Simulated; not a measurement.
Rn III, configuration [Xe] 4f13 5d10 6s2 6p5 (not the ground configuration).

Method: Dirac Kohn-Sham, PBE, spin-unpolarised, spherical densities, finite nucleus; open shells are shared between the two j in proportion to 2j + 1; Fermi nuclear charge, rms radius 5.6915 fm; computed with a radial shooting solver on a logarithmic mesh with Libxc functionals.

Energy parts (eV):
| part | energy |
|---|---|
| total | -642261.41 |
| kinetic | 760908.99 |
| electron-nucleus | -1633083.08 |
| Hartree | 241401.55 |
| exchange-correlation | -11488.87 |

Orbitals (lengths in bohr, moments of r in powers of bohr; <r^-3> diverges for s and p1/2):
orbital,occ.,eigenvalue (eV),<r^-3>,small-component weight
1s1/2,2,-98399.31,-,1.09e-01
2s1/2,2,-17940.13,-,2.53e-02
2p1/2,2,-17271.65,-,2.55e-02
2p3/2,4,-14521.60,27700,2.21e-02
3s1/2,2,-4436.218,-,8.60e-03
3p1/2,2,-4130.806,-,8.56e-03
3p3/2,4,-3508.797,6674,7.57e-03
3d3/2,4,-3009.493,1178,7.45e-03
3d5/2,6,-2879.300,940.2,7.20e-03
4s1/2,2,-1089.955,-,3.05e-03
4p1/2,2,-954.9101,-,2.95e-03
4p3/2,4,-797.2976,1705,2.57e-03
4d3/2,4,-577.9229,278.0,2.37e-03
4d5/2,6,-548.4107,216.6,2.27e-03
4f5/2,5.57143,-262.5538,50.80,1.93e-03
4f7/2,7.42857,-255.3288,47.95,1.89e-03
5s1/2,2,-232.2615,-,9.11e-04
5p1/2,2,-182.5420,-,8.24e-04
5p3/2,4,-148.4415,366.2,7.00e-04
5d3/2,4,-76.1407,46.19,5.19e-04
5d5/2,6,-71.3306,35.41,4.91e-04
6s1/2,2,-43.0619,-,1.95e-04
6p1/2,1.66667,-30.2028,-,1.49e-04
6p3/2,3.33333,-25.3548,50.78,1.20e-04

The highest occupied level is 6p3/2 at -25.355 eV. The density falls to 0.001 e/bohr^3 at r = 3.99 bohr. Summed over all electrons, <r^2> = 57.72 bohr^2, which gives a Langevin (diamagnetic) susceptibility term of -45.7 x 10^-6 cm^3/mol.

Timing: the calculation behind this took 0.19 s (wall time) on one thread (processor not recorded).
